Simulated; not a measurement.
Mc, 115 electrons, occupied as [Rn] 5f13.5 6d10 7s2 7p3.5 (fractional occupations, a model configuration). Calculated with a radial shooting solver on a logarithmic mesh with Libxc functionals: scalar-relativistic Kohn-Sham, PBE, spin-polarised, spherical densities, finite nucleus; open shells are filled with parallel spins first (spin-orbit coupling, left out, can overturn this in heavy ions); Fermi nuclear charge, rms radius 6.1 fm (estimated from 0.836 A^(1/3) + 0.57 fm).

Normalised radial functions P(r) = r R(r), r in bohr:

r,6d down,7p up,7p down
0.0009719,0.0000,0.0021,0.0021
0.001583,0.0001,0.0043,0.0043
0.002559,0.0004,0.0087,0.0086
0.004135,0.0014,0.0170,0.0169
0.006683,0.0048,0.0316,0.0314
0.0108,0.0153,0.0533,0.0529
0.01745,0.0449,0.0739,0.0734
0.02843,0.1154,0.0645,0.0640
0.04595,0.2224,-0.0115,-0.0114
0.07426,0.2436,-0.1001,-0.0994
0.12,-0.0439,-0.0109,-0.0108
0.1939,-0.3503,0.1387,0.1377
0.3159,0.1428,-0.1007,-0.1001
0.5106,0.4567,-0.0958,-0.0948
0.8251,-0.4979,0.2921,0.2898
1.333,-0.9621,-0.0592,-0.0615
2.155,-0.4690,-0.5938,-0.5847
3.511,-0.0837,-0.5331,-0.5264
5.673,-0.0047,-0.1935,-0.2127
9.169,0.0000,-0.0261,-0.0363

6d down: eigenvalue -23.746 eV, 3 radial nodes at r = 0.114, 0.289, 0.667 bohr, <r> = 1.44 bohr, 90 % of the charge inside 2.11 bohr. 7p up: eigenvalue -5.234 eV, 5 radial nodes at r = 0.0436, 0.123, 0.273, 0.567, 1.28 bohr, <r> = 3.13 bohr, 90 % of the charge inside 4.67 bohr. 7p down: eigenvalue -3.866 eV, 5 radial nodes at r = 0.0436, 0.123, 0.273, 0.567, 1.27 bohr, <r> = 3.21 bohr, 90 % of the charge inside 4.87 bohr.

Run time: the calculation behind this took 0.57 s (wall time) on one thread (processor not recorded).
